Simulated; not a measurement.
Reactions of BrH₄InOSi (`[SiH3][O][InH][Br]`).

Gas-phase electronic energies from the program, PBE0-D4/def2-TZVP geometries. CCSD(T)/CBS is the MP2 limit (def2-TZVPP, def2-QZVPP) plus CCSD(T) − MP2 in def2-TZVPP, frozen cores. This one scheme is used for every species. Functionals use def2-TZVPP. Elements past krypton have def2 core potentials. For Br, Ge, Hf, In, Mg, Se outer-core shells are correlated without core-valence functions, which leaves a few kJ/mol of doubt a bond. Scalar relativity is left out up to krypton. One conformer a species, not always the lowest.

| reaction | CCSD/CBS(def2) (kJ/mol) | PBE-D4 (kJ/mol) |
| --- | --- | --- |
| `[SiH3][O][InH][Br]` + `[OH][Mg][N]([SiH3])[SiH3]` → `[SiH3][O][Mg][N]([SiH3])[SiH3]` + `[OH][InH][Br]` | -16 | -16 |
| `[SiH3][O][InH][Br]` + `NB[SeH]` → `[SiH3]NB[SeH]` + `[OH][InH][Br]` | 67 | 57 |
| `[SiH3][O][InH][Br]` + `O[SiH](Cl)Cl` → `[SiH3]O[SiH](Cl)Cl` + `[OH][InH][Br]` | 4 | 3 |
| `[SiH3][O][InH][Br]` + `NCCO` → `OCCN[SiH3]` + `[OH][InH][Br]` | 66 | 51 |
| `[SiH3][O][InH][Br]` + `[OH][GeH]([F])[F]` → `[OH][InH][Br]` + `[F][GeH]([F])[O][SiH3]` | 11 | 10 |
| `[SiH3][O][InH][Br]` + `[OH][Hf]([Cl])([Cl])[Cl]` → `[SiH3][O][Hf]([Cl])([Cl])[Cl]` + `[OH][InH][Br]` | -2 | -6 |
| `[SiH3][O][InH][Br]` + `CB(N)O[SiH3]` → `[CH3][InH][O][SiH3]` + `NB(Br)O[SiH3]` | 75 | 67 |
| `[SiH3][O][InH][Br]` + `CCB(O)Br` → `[Br][InH][Br]` + `CCB(O)O[SiH3]` | -140 | -135 |
| `[SiH3][O][InH][Br]` + `O[SiH3]` → `O[SiH2][SiH3]` + `[OH][InH][Br]` | 118 | 83 |

Task: Give the CCSD(T)/CBS values in the same order. (Best estimate.)

Result: The calculation gave: -16, 65, 4, 64, 11, -3, 71, -135, 115 kJ/mol.

Largest T1 diagnostic: 0.014, for `[CH3][InH][O][SiH3]`.

Wall times of runs on species here (4 to 15 atoms): PBE-D4/def2-TZVPP single point (22 runs), 1.1 to 23 s each on 2 to 4 threads, plus one NVIDIA H100 GPU for 3 of the runs; PBE0-D4/def2-TZVP vibrational analysis (18 runs), 22 s to 4.9 min each on 2 to 4 threads, plus one NVIDIA H100 GPU for 3 of the runs. They ran on various AMD EPYC, Arm Neoverse and Intel Xeon processors (where recorded). Some hosts and some GPUs were shared with other jobs. The program was a development build.
